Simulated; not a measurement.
Initial-state core-level shifts of neutral tennessine when its valence configuration changes from [Rn] 5f14 6d10 7s2 7p5. Method: Dirac Kohn-Sham, PBE, spin-unpolarised, spherical densities, finite nucleus; open shells are shared between the two j in proportion to 2j + 1; Fermi nuclear charge, rms radius 6.13 fm (estimated from 0.836 A^(1/3) + 0.57 fm); computed with a radial shooting solver on a logarithmic mesh with Libxc functionals. Shifts are changes of the shell-averaged eigenvalues in eV (positive: less bound); the change of the density at the nucleus, which sets a Mossbauer isomer shift, is in e/bohr^3, on a base of 5.551e+07.

5f14 6d10 7s1.5 7p5.5: 4s -1.064; 5p -1.058; 5d -1.053; 6s -1.040; density at nucleus -2056
5f13.5 6d10 7s2 7p5.5: 4s -8.031; 5p -7.071; 5d -6.648; 6s -4.702; density at nucleus +1540
5f14 6d10 7s1 7p6: 4s -2.112; 5p -2.098; 5d -2.089; 6s -2.061; density at nucleus -4167
5f13 6d10 7s2 7p6: 4s -16.144; 5p -14.184; 5d -13.331; 6s -9.410; density at nucleus +3114
5f14 6d9 7s2 7p6: 4s -4.784; 5p -4.670; 5d -4.646; 6s -4.445; density at nucleus +1158
5f14 6d9.5 7s2 7p5.5: 4s -2.390; 5p -2.334; 5d -2.323; 6s -2.226; density at nucleus +572

Cost: 7 timed runs behind this needed 0.22 to 0.25 s of wall time each (median 0.24 s), on one thread (processor not recorded).
